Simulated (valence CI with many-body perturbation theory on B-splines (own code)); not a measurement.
# Hyperfine factors and g values of Cf¹⁶⁺

Computed by valence CI with perturbative core correlation (CI+MBPT): four valence electrons over a frozen Dirac-Fock core [Xe] 4f14 5d10, a basis of 7 s, 7 p, 7 d, 7 f, 4 g, 2 h functions for each j, with the one-electron correlation potential Σ1 (screened to all orders), the two-electron term Σ2, the three-electron term Σ3, Breit, model QED; selected single and double excitations, second order for the rest, scaled by the run's own slope (own B-spline code, finite nucleus).

No measured spectrum was set against this ion. As an estimate, terms of the open shell hold to a few per cent of their energy, and close levels can change places; configurations with another count of f electrons can be misplaced by thousands of cm⁻¹. Among the levels kept, up to 270 cm⁻¹ of a level comes from second order outside the variational space, and about a tenth of that is noise between levels of different J, which matters for small intervals.

A/g_I is the dipole constant over the nuclear g factor μ/I (μ in nuclear magnetons, uniformly magnetised nucleus), B/Q the quadrupole constant per barn. Both hold the static response of the core; the bare values leave it out. Large factors of s and p1/2 electrons are usually good to 5 to 10 %; those of open d and f shells near neutrality can be off by tens of per cent, and small factors of p3/2, d and f electrons come from cancelling terms and can be off by a factor of two or in sign, in half-filled shells by more. B is blank for J = 1/2, where it vanishes, and for nearly pure S terms. Energies count from the lowest level. Levels with J = 0 are left out.

Levels are named by their leading jj configuration (3d3/2^4 stands for four electrons in 3d with j = 3/2), which in mixed levels can hold well under half, so a name can repeat and another be missing. Letters in brackets count levels of one name in rising energy.

| Level | E (eV) | g | A/g_I (MHz) | A/g_I bare | B/Q (MHz/b) | B/Q bare |
| --- | --- | --- | --- | --- | --- | --- |
| (5f5/2 6s^2 6p1/2) J=3 | 0.000 | 0.828 | 31100 | 29600 | 1730 | 1040 |
| (5f5/2 6s^2 6p1/2) J=2 | 0.601 | 0.844 | -19700 | -18300 | -275 | -252 |
| (5f5/2^2 6s^2) J=4 | 0.909 | 0.850 | 2300 | 2450 | 2760 | 2050 |
| (5f5/2^2 6s^2) J=2 | 2.705 | 0.756 | -5520 | -5270 | -314 | -452 |
| (5f7/2 6s^2 6p1/2) J=4 | 2.811 | 1.048 | 14000 | 13500 | 629 | 135 |
| (5f7/2 6s^2 6p1/2) J=3 | 2.892 | 1.174 | -17400 | -15900 | 438 | -89.0 |
| (5f5/2 5f7/2 6s^2) J=5 | 3.281 | 1.032 | 1260 | 1570 | 3440 | 2400 |
| (5f5/2 5f7/2 6s^2) J=3 | 4.257 | 1.098 | -2230 | -1690 | -172 | -367 |
| (5f5/2 5f7/2 6s^2) J=4 | 4.840 | 1.117 | 9250 | 9280 | 272 | -356 |
| (5f5/2 5f7/2 6s^2) J=6 | 5.017 | 1.137 | 1100 | 1630 | 4620 | 3120 |
| (5f5/2 5f7/2 6s^2) J=2 | 5.894 | 1.161 | 1030 | 1480 | -1670 | -1290 |
| (5f7/2^2 6s^2) J=4 | 6.649 | 1.121 | 1440 | 1730 | -602 | -507 |
| (5f5/2 5f7/2 6s^2) J=1 | 6.726 | 1.500 | 519 | 1050 | 1160 | 817 |
| (5f7/2^2 6s^2) J=6 | 7.339 | 1.027 | 1260 | 1410 | 6820 | 4860 |
| (5f7/2^2 6s^2) J=2 | 8.708 | 1.271 | 826 | 1620 | -2480 | -1710 |
| (5f5/2^2 6s 6p1/2) J=4 [a] | 26.107 | 0.701 | -26900 | -25200 | 3080 | 2450 |
| (5f5/2 6s^2 6p3/2) J=3 | 26.150 | 0.976 | 3770 | 3530 | -2640 | -2690 |
| (5f5/2 6s^2 6p3/2) J=2 | 26.603 | 0.966 | 18900 | 17800 | -1740 | -1590 |
| (6s^2 6p1/2 6p3/2) J=1 | 26.649 | 1.494 | -34100 | -33200 | 11900 | 10800 |
| (5f5/2^2 6s 6p1/2) J=2 [a] | 27.108 | 0.572 | -48700 | -46000 | 789 | 939 |
| (5f5/2 6s^2 6p3/2) J=4 | 27.430 | 1.095 | 4030 | 3870 | 20100 | 17800 |
| (5f5/2^2 6s 6p1/2) J=5 | 27.938 | 0.950 | 42100 | 39800 | -1680 | -1880 |
| (5f5/2 6s^2 6p3/2) J=1 | 28.032 | 0.503 | -4210 | -2890 | 3340 | 2880 |
| (6s^2 6p1/2 6p3/2) J=2 | 28.142 | 1.124 | 28900 | 27200 | 7480 | 6620 |
| (5f5/2^3 6s) J=4 | 28.308 | 0.677 | -45000 | -42600 | 801 | 502 |
| (5f5/2 6s 6p1/2^2) J=3 | 28.504 | 1.033 | 79000 | 74500 | -1320 | -1210 |
| (5f5/2 6s 6p1/2^2) J=2 | 28.737 | 0.917 | 7420 | 7120 | 158 | -190 |
| (5f5/2^2 6s 6p1/2) J=1 [a] | 28.943 | 0.381 | -154000 | -146000 | -406 | -437 |
| (5f5/2^2 6s 6p1/2) J=3 [a] | 29.033 | 0.676 | -81100 | -76300 | -2410 | -2700 |
| (5f5/2^3 6s) J=5 | 29.230 | 0.946 | 25800 | 24500 | 525 | 109 |
| (5f7/2 6s^2 6p3/2) J=3 | 29.281 | 1.168 | 1000 | 1390 | -15100 | -14200 |
| (5f5/2 5f7/2 6s 6p1/2) J=3 [a] | 29.326 | 1.102 | 26000 | 24900 | -1380 | -1390 |
| (5f5/2^2 6s 6p1/2) J=4 [b] | 29.378 | 0.992 | 24500 | 23400 | 5390 | 4470 |
| (5f7/2 6s^2 6p3/2) J=5 | 29.486 | 1.199 | 3480 | 3360 | 27300 | 23900 |
| (5f5/2 5f7/2 6s 6p1/2) J=5 [a] | 29.556 | 1.086 | 31200 | 29900 | -701 | -1210 |
| (5f5/2 5f7/2 6s 6p1/2) J=4 [a] | 29.567 | 1.117 | 15200 | 14900 | -345 | -546 |
| (5f5/2^2 6s 6p1/2) J=2 [b] | 29.598 | 0.846 | 13900 | 13300 | 2000 | 1690 |

Run time: the run behind this needed 5.9 min on one thread of Intel Xeon at 2.3 GHz. The host was shared with other jobs, which can slow a run.
